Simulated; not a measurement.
Calculated with an electronic-structure code (gas phase, PBE0-D4/def2-TZVP geometries, no zero-point term in ΔE). CBS: MP2 limit from def2 TZ/QZ plus the TZ coupled-cluster correction, frozen cores. DFT in def2-TZVPP. HSE06 is defined as in plane-wave codes. For Ga, Se outer-core shells are correlated without core-valence functions, which leaves a few kJ/mol of doubt a bond. Scalar relativity is left out up to krypton. One conformer a species, not always the lowest.

Reaction (ligand exchange at a Ga–C bond): `CC(C)(C)[CH2][Ga]([F])[F]` + `C[SeH]` → `C[Se][Ga]([F])[F]` + `CC(C)(C)C`

```
       level  ΔE (kcal/mol)
     PBE0-D4          -23.0
        BLYP          -24.1
       HSE06          -23.9
HF/CBS(def2)          -27.5
```

Question: What does CCSD(T)/CBS give? (Best estimate.)

Answer: The calculation gave: -21.8 kcal/mol. The listed levels differ from it by -1.2, -2.3, -2.1, -5.7 kcal/mol.

Largest T1 diagnostic among the species: 0.013.

The D4 term adds +1.4 kcal/mol with B3LYP and +0.8 kcal/mol with PBE0; it sums over pairs of atoms, weighted by their polarisabilities, and B3LYP, whose exchange is more repulsive, gets the larger term. In def2-TZVPP, CCSD(T) changes the Hartree–Fock value by +5.4 kcal/mol (the triples alone add +0.4 kcal/mol) and MP2 changes it by +5.0 kcal/mol.

B3LYP here is the variant with VWN-RPA as its local correlation; programs differ in this.

CCSD(T)/CBS has its own doubt, a few kJ/mol and more with outer-core shells, so smaller differences from it don't rank the levels.

Wall times of runs on species here (6 to 19 atoms): PBE0-D4/def2-TZVPP single point (4 runs), 1.5 to 15 s each on 2 to 4 threads, plus one NVIDIA H100 GPU for 2 of the runs; PBE0-D4/def2-TZVP vibrational analysis (2 runs), 43 s to 3 min each on 2 to 4 threads. They ran on AMD EPYC 7R13 or Arm Neoverse V1 (where recorded). Some hosts and some GPUs were shared, and the program was a development build.
